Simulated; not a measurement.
La4+, configuration [Kr] 4d10 5s1 5p5 5d1 (not the ground configuration). Method: Dirac Kohn-Sham, LDA (Slater exchange, VWN5 correlation), spin-unpolarised, spherical densities, finite nucleus; open shells are shared between the two j in proportion to 2j + 1; Fermi nuclear charge, rms radius 4.855 fm; computed with a radial shooting solver on a logarithmic mesh with Libxc functionals.

Unscreened Slater integrals over Kohn-Sham orbitals (eV). Large and small components are both included.

integral,value
"F0(5d5/2,5d5/2)",11.273
"F2(5d5/2,5d5/2)",6.0538
"F4(5d5/2,5d5/2)",4.1027
"F0(5d5/2,5d3/2)",11.330
"F2(5d5/2,5d3/2)",6.0821
"G2(5d5/2,5d3/2)",6.0800
"G4(5d5/2,5d3/2)",4.1200
"F0(5d5/2,5p3/2)",12.470
"F2(5d5/2,5p3/2)",6.3708
"G1(5d5/2,5p3/2)",7.6195
"G3(5d5/2,5p3/2)",4.7902
"F0(5d5/2,5p1/2)",12.621
"G3(5d5/2,5p1/2)",4.5999
"F0(5d3/2,5d3/2)",11.387
"F2(5d3/2,5d3/2)",6.1125
"F0(5d3/2,5p3/2)",12.554
"F2(5d3/2,5p3/2)",6.4459
"G1(5d3/2,5p3/2)",7.7751
"G3(5d3/2,5p3/2)",4.8851
"F0(5d3/2,5p1/2)",12.709
"G1(5d3/2,5p1/2)",7.4796
"F0(5p3/2,5p3/2)",14.338
"F2(5p3/2,5p3/2)",7.7908
"F0(5p3/2,5p1/2)",14.600
"G2(5p3/2,5p1/2)",7.8840
"F0(5p1/2,5p1/2)",14.884

Time and hardware: the run behind this took 0.18 s of wall time on one thread (processor not recorded).
